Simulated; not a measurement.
# What each rung costs, and what it gives

Saddle point of CH$_{6}$AlCl$_{2}$N, singlet (CH₃AlCl₂ ([CH3][Al]([Cl])[Cl]) + NH₃ → AlNH₂Cl₂ ([NH2][Al]([Cl])[Cl]) + CH₄; bonds formed: C2–H5; dative contacts that become bonds: Al1–N6; bonds broken: Al1–C2, H5–N6), PBE0-D4/def2-TZVP structure:

```
11
angstrom
Al -0.7619 -0.5574 -0.3545
C 1.0606 -0.4080 0.7329
Cl -0.4187 -1.7196 -2.0716
Cl -2.2988 -1.0867 0.9786
H 0.4139 0.6854 0.1171
N -0.5728 1.2877 -0.6157
H 2.0273 -0.3420 0.2303
H 1.1303 0.0142 1.7371
H 0.8880 -1.4854 0.8906
H -0.3033 1.6635 -1.5150
H -1.1647 1.9481 -0.1297
```

Barriers are electronic and count from the start structure reached by relaxing down the imaginary mode.

Computed with an electronic-structure code (basis: as named in each row); correlated methods freeze the cores. B3LYP uses VWN-RPA correlation. Extrapolation: Hartree–Fock as exp(−7.88 √X), correlation as X^−2.97.

Times are rough, for one single point on 8 threads of a shared host (Arm Neoverse V1).

The estimate by CCSD(T) at an estimated basis limit (MP2 extrapolated from triple and quadruple zeta, plus CCSD(T) − MP2 in triple zeta) is 1.707 eV.

```tsv
method	basis	time (s)	barrier (eV)	method less estimate
HF	STO-3G	under 1	3.287	1.580
PBE-D4	STO-3G	under 1	1.957	0.251
SPW92	def2-SVP	under 1	1.236	-0.470
B3LYP-D4	6-31G	under 1	2.039	0.332
PBE-D4	def2-SVP	under 1	1.425	-0.281
PBE0-D4	def2-SVP	under 1	1.602	-0.104
SPW92	def2-TZVPP	1	1.238	-0.469
PBE-D4	def2-TZVPP	2	1.418	-0.289
BLYP-D4	def2-TZVPP	2	1.527	-0.180
B3LYP-D4	def2-TZVPP	2	1.638	-0.068
BHLYP-D4	def2-TZVPP	2	1.825	0.118
PBE0-D4	def2-TZVPP	3	1.569	-0.138
CAM-B3LYP-D4	def2-TZVPP	3	1.679	-0.028
CCSD(T)	def2-SVP	3	1.827	0.120
wB97M-V	def2-SVP	3	1.708	0.001
r2SCAN-D4	def2-TZVPP	3	1.488	-0.219
r2SCAN0-D4	def2-TZVPP	4	1.607	-0.099
RPA on PBE	def2-TZVPP	4	1.691	-0.016
B2PLYP	def2-TZVPP	4	1.676	-0.030
PBE-QIDH	def2-TZVPP	4	1.671	-0.036
wB97X-V	def2-TZVPP	6	1.699	-0.007
wB97M-V	def2-TZVPP	6	1.689	-0.018
B97M-V	def2-TZVPP	7	1.652	-0.054
MP2	def2-QZVPP	15	1.641	-0.066
CCSD(T)	def2-TZVPP	120	1.715	0.009
```

All methods are single points on the PBE0-D4 structures.

T1 diagnostic: at most 0.010.

The step is the kind of exchange with an N–H group that builds nitride films in atomic layer and chemical vapour deposition.

Labels in which every atom is bracketed show which atoms are joined, not bond orders.
